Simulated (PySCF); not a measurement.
Run record: geometry optimisation, [Ag(edt)F2]2-, `[F][Ag-2]1([F])[S]C=C[S]1` [radical].

Computed with PBE0-D3(BJ)/def2-SVP geometry optimisation, gas phase, def2 core potentials past Kr (PySCF 2.14.0). Start geometry: GFN2-xTB. A driver script takes a list of jobs; this job's settings line and coordinates (Å) are shown.

Input:
```
{"job": {"xc": "PBE0", "basis": "def2-SVP", "d3": "d3bj", "grid": 1, "maxiter": 40, "kind": "geom"}, "charge": -2, "multiplicity": 2}
Ag    -1.170220    -1.182620     0.009140
S      1.260450    -1.112310     0.021570
C      1.546770     0.619710     0.001250
C      0.601140     1.555410    -0.007340
S     -1.127900     1.250250    -0.007720
H      2.595420     0.866150    -0.003240
H      0.835500     2.606970    -0.019300
F     -3.371080    -1.211420     0.037690
F     -1.170090    -3.392150    -0.032060
```

Task: Give the output.

Result: 
```
step   0  E = -1219.40439609  max force = 0.027134
step   1  E = -1219.41191205  max force = 0.009025
step   2  E = -1219.41251604  max force = 0.002708
step   3  E = -1219.41262123  max force = 0.000679
step   4  E = -1219.41263417  max force = 0.000414
optimisation converged
```

Energies in Eh; «max force» is the largest Cartesian gradient component in Eh/bohr.

Task: Give the first gradient maximum in eV/Å.

Result: With 1 Eh/bohr = 51.422 eV/Å, 1.395 eV/Å.

Task: How much energy does the optimisation release, in kJ/mol?

Result: E(step 0) − E(last step) = 0.008238 Eh, which is 21.6 kJ/mol.

In short: final energy -1219.41263 Eh after 4 steps.

Task: Give the final coordinates.

Result: 0.056 Å rms from the input after alignment:
```
atom  x, y, z in Å
Ag1   -1.2144   -1.2357    0.0041
S2     1.2782   -1.1379    0.0074
C3     1.5300    0.5907    0.0001
C4     0.5633    1.5414   -0.0057
S5    -1.1608    1.2594   -0.0059
H6     2.5813    0.9255   -0.0003
H7     0.8803    2.5982   -0.0104
F8    -3.2903   -1.2302    0.0424
F9    -1.1677   -3.3114   -0.0318
```

The ion is multiply charged and computed in the gas phase, without counter-ions or solvent; whether it holds all its electrons wasn't checked.

On x86-64 server, one thread, no GPU, on a shared host, this took 49 s.
Labels such as C1 count atoms from 1, the log's own numbers from 0.

Caution for open-shell metal species: one SCF solution and one stationary point were followed, and a lower state or a bent or distorted shape isn't ruled out.
